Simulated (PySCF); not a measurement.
Species: CH8F2Ge3.
InChI=1S/CH8F2Ge3/c2-1-6(4)5-3/h6H,1,5H2,4H3/t6-/m1/s1

Torsions of this conformer, `[F:1][CH2:2][Ge@H:3]([GeH3:4])[GeH2:5][F:6]`: F1–C2–Ge3–Ge4 -13°, C2–Ge3–Ge5–F6 -4°.

The closed-shell ground state was solved at several levels (PySCF, density fitting, gas phase). Isolated species at its GFN2-xTB geometry (one conformer only). The calculation is non-relativistic and has no spin–orbit coupling, an omission that weighs most on germanium.

```
                       level  basis functions  total energy (Eh)  HOMO (eV)  LUMO (eV)  gap (eV)  dipole (D)
B3LYP/pcJ-1 (pcSseg-1 on Ge)              284         -6473.1513      -8.14      -1.26      6.88        2.01
           wB97X-D/def2-SVPD              244         -6472.8137     -10.10       0.47     10.57        2.19
```

Problem. Estimate the row for PBE0/pcSseg-1, a basis of 214 functions; the other rows only guide the guess.

Solution. Total energy -6471.9329 Eh, HOMO -8.38 eV, LUMO -1.09 eV, gap 7.29 eV, dipole 2.04 D.

Problem. Over all these levels, which gives the widest orbital gap and which the narrowest?

Solution. wB97X-D/def2-SVPD (range-separated hybrid) has the widest, 10.57 eV, and B3LYP/pcJ-1 (pcSseg-1 on Ge) (global hybrid, 20 % exact exchange) the narrowest, 6.88 eV. Functional and basis both differ between the two, so the spread mixes both effects.

Problem. How far do the dipole and the HOMO energy spread over the levels?

Solution. The dipole runs from 2.01 to 2.19 D (mean 2.08 D) and the HOMO from -10.10 to -8.14 eV.

The pairwise dispersion term of wB97X-D wasn't added to the energies; at a given geometry it leaves orbitals and properties as they are.

Run times: 3 timed runs behind this (inputs of 14 atoms) needed 82 s to 4.9 min of wall time each, on one thread of Arm Neoverse N1. Among them: PBE0/pcSseg-1 NMR shielding, 82 s; TDDFT wB97X-D/def2-SVPD, 2.6 min. This isn't a like-for-like benchmark. The hosts were shared, so the times are rough.
